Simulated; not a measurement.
Series: 14-atom H-ended SiSn nanodots. Isolated molecules, 0 K electronic values unless said otherwise. Each species was relaxed from one start; no search for lower structures was made at this level. In the def2 sets, heavy atoms carry core potentials. All members: neutral, multiplicity 1. Level: PBE-D3(BJ)/def2-SVP.  The sites of the replaced atoms aren't shown; other arrangements give other values. The ionisation energy is E(N − 1 electrons) − E(N electrons) at the parent's geometry.

| species | k (number of Sn atoms) | vertical ionisation energy (Delta-SCF) (eV) |
|---|---|---|
| Si14H20 nanodot | 0 | 7.99 |
| Si13Sn1H20 nanodot, form with Sn on one chosen set of sites | 1 | 7.91 |
| Si12Sn2H20 nanodot, form with Sn on one chosen set of sites | 2 | 7.84 |
| Si11Sn3H20 nanodot, form with Sn on one chosen set of sites | 3 | 7.77 |
| Si10Sn4H20 nanodot, form with Sn on one chosen set of sites | 4 | withheld |
| Si8Sn6H20 nanodot, form with Sn on one chosen set of sites | 6 | 7.62 |

**Question.** Fit vertical ionisation energy (Delta-SCF) = a + b·x to the 5 complete rows by least squares, with x = k, the number of Sn atoms. Give a, b and the rms residual, and predict the withheld value.

**Answer.** Means of the 5 rows: x̄ = 2.4, ȳ = 7.826 eV. Σ(x − x̄)² = 21.2 and Σ(x − x̄)(y − ȳ) = -1.292, so b = -0.061 and a = ȳ − b·x̄ = 7.972 eV. The rms residual is 0.014 eV. At x = 4 the line gives 7.73 eV. The run for Si10Sn4H20 nanodot, form with Sn on one chosen set of sites gave 7.76 eV, so the line is off by 0.03 eV, more than twice the rms residual.

Codes: unnamed code.
